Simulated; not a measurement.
Reactions of C2H4AlCl (`C=[CH][AlH][Cl]`).

Computed with an electronic-structure code on PBE0-D4/def2-TZVP structures; ΔE is electronic, products minus reactants. CBS: MP2 limit from def2 TZ/QZ plus the TZ coupled-cluster correction, frozen cores. This one scheme is used for every species. DFT in def2-TZVPP. One conformer a species, not always the lowest. Close contacts that the SMILES don't draw, and that count in the energies: H···Al 1.99 Å in `B[NH][AlH][Cl]`.

```
                                                                               reaction  CCSD/CBS(def2) (kJ/mol)  PBE-D4 (kJ/mol)  CCSD(T)/CBS(def2) (kJ/mol)
                                     `C=[CH][AlH][Cl]` + CH₃OH → `C=CCO` + `[AlH2][Cl]`                       32               30                          33
`C=[CH][AlH][Cl]` + `O[SiH2][SiH2][SiH2]Cl` → `C=[CH][AlH][SiH2]Cl` + `O[SiH2][SiH2]Cl`                       82               79                          82
                          `C=[CH][AlH][Cl]` + `[SiH3]CS` → `C=CSC[SiH3]` + `[AlH2][Cl]`                       47               34                          44
                                     `C=[CH][AlH][Cl]` + CH₄ → `C=[CH][AlH][CH3]` + HCl                      181              174                         180
                            `C=[CH][AlH][Cl]` + `CC(C)N` → `CC(C)[NH][AlH][Cl]` + `C=C`                      -87              -83                         -87
            `C=[CH][AlH][Cl]` + `BC(=C)C[SiH3]` → `C=[CH][AlH][CH2][SiH3]` + `BC(=C)Cl`                      178              163                         176
                                   `C=[CH][AlH][Cl]` + SiH₄ → `[SiH3][AlH][Cl]` + `C=C`                        6               -5                           7
                                    `C=[CH][AlH][Cl]` + CH₃OH → `C[O][AlH][Cl]` + `C=C`                     -131             -122                        -130
                                    `C=[CH][AlH][Cl]` + `BN` → `B[NH][AlH][Cl]` + `C=C`                      -64              -60                         -65
```

Largest T1 diagnostic: 0.012, for `BN`.

Wall times of runs on species here (2 to 15 atoms): PBE-D4/def2-TZVPP single point (23 runs), 0.25 to 23 s each on 2 to 4 threads, plus one NVIDIA H100 GPU for one of the runs; PBE0-D4/def2-TZVP vibrational analysis (18 runs), 1.5 s to 3.2 min each on 2 to 4 threads. They ran on various AMD EPYC, Arm Neoverse and Intel Xeon processors (where recorded). Some hosts and some GPUs were shared with other jobs. The program was a development build.
